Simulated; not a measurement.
`[CH3][Sn]([Cl])([Cl])[Cl]` + `[NH2][Y]([NH2])[OH]` → `C[O][Y]([NH2])[NH2]` + `[Cl][SnH]([Cl])[Cl]`  (substitution at a C–Sn bond)

Computed with an electronic-structure code on PBE0-D4/def2-TZVP structures; ΔE is electronic, products minus reactants. CCSD(T)/CBS is the MP2 limit (def2-TZVPP, def2-QZVPP) plus CCSD(T) − MP2 in def2-TZVPP, frozen cores. Functionals use def2-TZVPP. B3LYP here is the variant with VWN-RPA as its local correlation; programs differ in this. def2 core potentials past Kr. For Sn, Y outer-core shells are correlated without core-valence functions, which leaves a few kJ/mol of doubt a bond. One conformer a species, not always the lowest.

CCSD(T)/CBS gives +108.6 kJ/mol.

(1) Another level gave +84.7 kJ/mol. Which?
A. HF/def2-TZVPP
B. B3LYP/def2-TZVPP
C. CCSD(T)/def2-TZVPP
D. revPBE-D4/def2-TZVPP

Largest T1 diagnostic among the species: 0.013.

Results:

(1) A. HF/def2-TZVPP 84.7, B3LYP 91.6, CCSD(T)/def2-TZVPP 102.4, revPBE-D4 97.1 kJ/mol.

The D4 term adds +4.8 kJ/mol with B3LYP and +2.8 kJ/mol with PBE0; it sums over pairs of atoms, weighted by their polarisabilities, and B3LYP, whose exchange is more repulsive, gets the larger term. At CCSD(T), def2-SVP lies −31.2 kJ/mol from the extrapolated value and def2-TZVPP −6.3 kJ/mol. In def2-TZVPP, CCSD(T) changes the Hartree–Fock value by +17.7 kJ/mol (the triples alone add +1.9 kJ/mol) and MP2 changes it by +29.2 kJ/mol.

CCSD(T)/CBS has its own doubt, a few kJ/mol and more with outer-core shells, so smaller differences from it don't rank the levels.

Wall times of runs on species here (5 to 12 atoms): revPBE-D4/def2-TZVPP single point (4 runs), 1.4 to 7 s each; PBE0-D4/def2-TZVPP single point (4 runs), 2 to 8.5 s each; PBE0-D4/def2-TZVP relaxation (4 runs), 12 s to 3.3 min each; PBE0-D4/def2-TZVP vibrational analysis (4 runs), 54 s to 7 min each. They ran on 4 threads of various AMD EPYC, Arm Neoverse and Intel Xeon processors. The hosts were shared, so the times are rough. The program was a development build.
